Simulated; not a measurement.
Species: neutral californium. Configuration: [Hg] 5f10.25 6p5.75 7s2 (fractional occupations, a model configuration). Method: scalar-relativistic Kohn-Sham, BLYP, spin-polarised, spherical densities, finite nucleus; open shells are filled with parallel spins first (spin-orbit coupling, left out, can overturn this in heavy ions); Fermi nuclear charge, rms radius 5.84 fm (estimated from 0.836 A^(1/3) + 0.57 fm); computed with a radial shooting solver on a logarithmic mesh with Libxc functionals.

Radial electron density D(r) = 4 pi r^2 rho(r):

```
   r/bohr * D(r) (the largest magnitude, 196, reaches the edge; | marks zero)
  0.00218 |                   *
 0.003027 |                          *
 0.004168 |                                 *
  0.00574 |                                      *
 0.007905 |                                        *
  0.01097 |                                     *
  0.01511 |                                  *
  0.02081 |                                      *
  0.02889 |                                                *
  0.03979 |                                                      *
  0.05479 |                                               *
  0.07546 |                                            *
   0.1047 |                                                    *
   0.1442 |                                           *
   0.1986 |                                 *
   0.2758 |                                      *
   0.3798 |                       *
    0.523 |             *
   0.7202 |           *
   0.9998 |      *
    1.377 |   *
    1.896 | *
    2.632 |*
    3.625 *
    4.992 *
    6.874 *
    9.543 *
    13.14 *
```

D(r) has 4 maxima, at r = 0.00753, 0.0385, 0.109, 0.263 bohr, and minima at 0.0156, 0.0680, 0.189 bohr, inside which lie 1.82, 10.73, 30.16 electrons.

Cost: the calculation behind this took 0.49 s of wall time on one thread (processor not recorded).
